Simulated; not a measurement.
An input meant for B₈P₇H₂₄, a nanocrystal cut from zinc blende BP (hydrogen-capped) (charge 0, doublet; atoms displaced at random, 0.08 Å in each coordinate).

```yaml
crystal:
  periodic: [false, false, false]
  atoms:
    - {symbol: B, position_ang: [-3.469821, 1.242577, -0.193105]}
    - {symbol: B, position_ang: [1.264268, -3.448562, -0.116807]}
    - {symbol: B, position_ang: [-1.181258, -1.169397, 0.002091]}
    - {symbol: B, position_ang: [-1.220583, 1.133996, 2.021615]}
    - {symbol: B, position_ang: [1.231558, -1.230609, 2.132214]}
    - {symbol: B, position_ang: [1.160109, 1.121900, -0.002466]}
    - {symbol: B, position_ang: [-1.161337, 3.570309, -0.202502]}
    - {symbol: B, position_ang: [3.516163, -1.108367, -0.261288]}
    - {symbol: P, position_ang: [-2.527243, -0.302896, -1.007831]}
    - {symbol: P, position_ang: [-2.190241, 2.210999, 0.874096]}
    - {symbol: P, position_ang: [0.021232, -2.379468, -1.138277]}
    - {symbol: P, position_ang: [2.271960, -2.200900, 0.863950]}
    - {symbol: P, position_ang: [0.210684, 2.420785, -1.037712]}
    - {symbol: P, position_ang: [2.612374, 0.387094, -1.043739]}
    - {symbol: P, position_ang: [-0.043247, -0.011351, 1.039756]}
    - {symbol: H, position_ang: [-4.038083, 1.761358, -0.982589]}
    - {symbol: H, position_ang: [-4.283623, 0.609671, 0.633853]}
    - {symbol: H, position_ang: [1.771899, -4.104623, -1.182252]}
    - {symbol: H, position_ang: [0.534737, -4.244041, 0.551894]}
    - {symbol: H, position_ang: [-1.841659, -1.949055, 0.867167]}
    - {symbol: H, position_ang: [-1.788678, 0.482490, 2.816484]}
    - {symbol: H, position_ang: [-0.413423, 1.921622, 2.714686]}
    - {symbol: H, position_ang: [0.581643, -1.908273, 2.552219]}
    - {symbol: H, position_ang: [1.829913, -0.446383, 2.778478]}
    - {symbol: H, position_ang: [1.784134, 1.813174, 0.798198]}
    - {symbol: H, position_ang: [-1.822263, 4.130608, -0.988604]}
    - {symbol: H, position_ang: [-0.562058, 4.392865, 0.391614]}
    - {symbol: H, position_ang: [4.100218, -1.815508, -1.070846]}
    - {symbol: H, position_ang: [4.201418, -0.516597, 0.539840]}
    - {symbol: H, position_ang: [-3.501287, -1.130003, -1.677244]}
    - {symbol: H, position_ang: [-1.842355, 0.248517, -2.381677]}
    - {symbol: H, position_ang: [-3.028682, 3.105634, 1.623642]}
    - {symbol: H, position_ang: [-1.242690, -3.451336, -1.659701]}
    - {symbol: H, position_ang: [0.347785, -1.775022, -2.127563]}
    - {symbol: H, position_ang: [3.144204, -3.110581, 1.599064]}
    - {symbol: H, position_ang: [-0.244228, 1.793899, -2.362592]}
    - {symbol: H, position_ang: [1.127413, 3.427047, -1.677232]}
    - {symbol: H, position_ang: [2.010340, -0.240436, -2.211554]}
    - {symbol: H, position_ang: [3.301888, 1.228947, -1.673344]}
basis:
  gaussian: {orbitals: def2-mTZVPP, fitting: {mean_field: def2-universal-jkfit}}
magnetization: {spin_polarized: true, initial_magnetization: 1}
hamiltonian: {xc: {name: M06-2X}}
output: {forces: true}
```

```sh
$ dft run in.yaml --threads 2 --pin off --events-out ev --progress --plain --max-ram 32768MiB --backend cuda --devices 0, --max-vram 18GiB
```

Shortened log:

```
Error: YAML parse error: error: line 46 column 19: hamiltonian.xc: no functional is named "M06-2X"; the names, which are not case-sensitive, are SVWN5, SPW92, PBE, PBE0, PBEsol, revPBE, revPBE0, RPBE, rPW86-PBE, HSE06, wPBEh, LC-wPBE, HISS, HF, BLYP, B3LYP, B3LYP5, BHLYP, CAM-B3LYP, r2SCAN, r2SCANh, r2SCAN0, r2SCAN50, B97, wB97, wB97X, wB97X-V, B97M-V, wB97M-V, B2PLYP, B2GP-PLYP, PBE0-DH, PBE-QIDH
44 |   gaussian: {orbitals: def2-mTZVPP, fitting: {mean_field: def2-universal-jkfit}}
45 | magnetization: {spin_polarized: true, initial_magnetization: 1}
46 | hamiltonian: {xc: {name: M06-2X}}
47 | output: {forces: true}
```

In this input the method's name isn't one that the program takes here. The program refused the input.

The calculation behind this (39 atoms in its input) lasted 0.06 s of wall time on one NVIDIA H100 GPU, with 2 threads of AMD EPYC 7R13. The host and GPU were shared, and the program was a development build.
